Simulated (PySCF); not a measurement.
A geometry optimisation on `Br[SiH]1CCC1`.

Method: PBE0-D3(BJ)/def2-SVP geometry optimisation, gas phase (PySCF 2.14.0). Start geometry: GFN2-xTB. A driver script takes a list of jobs; this job's settings line and coordinates (Å) are shown.

Command:
```bash
OMP_NUM_THREADS=1 python probes_run.py task.json out
```

Input:
```
{"job": {"xc": "PBE0", "basis": "def2-SVP", "d3": "d3bj", "grid": 1, "shake": 0.01, "kind": "geom"}, "charge": 0, "multiplicity": 1}
Br     3.011420     0.903840    -0.283840
Si     1.063830     0.345120     0.674930
C     -0.519410     1.083810    -0.120790
C     -1.008660    -0.332120    -0.382540
C      0.207100    -1.186680    -0.071690
H      1.299380     0.458910     2.106440
H     -1.137400     1.692110     0.515040
H     -0.308290     1.646140    -1.038180
H     -1.406820    -0.465600    -1.377140
H     -1.857440    -0.576330     0.315150
H      0.673860    -1.575900    -0.951220
H      0.022110    -2.021580     0.604810
```

Problem. Estimate the output.

Solution. 
```
step   0  E = -2981.16961371  max force = 0.027531
step   1  E = -2981.17438570  max force = 0.005951
step   2  E = -2981.17471890  max force = 0.002096
step   3  E = -2981.17478364  max force = 0.001144
step   4  E = -2981.17481699  max force = 0.002398
step   5  E = -2981.17484064  max force = 0.006126
step   6  E = -2981.17501024  max force = 0.005065
step   7  E = -2981.17539943  max force = 0.000652
step   8  E = -2981.17560091  max force = 0.001114
step   9  E = -2981.17565125  max force = 0.001017
step  10  E = -2981.17571884  max force = 0.000803
step  11  E = -2981.17573113  max force = 0.000627
step  12  E = -2981.17573711  max force = 0.000364
optimisation converged
```

Energies in Eh; «max force» is the largest Cartesian gradient component in Eh/bohr.

Problem. How much energy does the optimisation release, in kcal/mol?

Solution. E(step 0) − E(last step) = 0.006123 Eh, which is 3.8 kcal/mol.

Problem. Give the first gradient maximum in eV/Å.

Solution. With 1 Eh/bohr = 51.422 eV/Å, 1.416 eV/Å.

Summary of the converged run: final energy -2981.17574 Eh after 12 steps; dipole 1.90 D.

Problem. Estimate the wall time. Hardware: Arm Neoverse N1, one thread, on a shared host. And the peak memory of the process?

Solution. About 2.6 min, with 0.54 GiB resident at the peak, the Python interpreter and its libraries included.
Labels such as C1 count atoms from 1, the log's own numbers from 0.
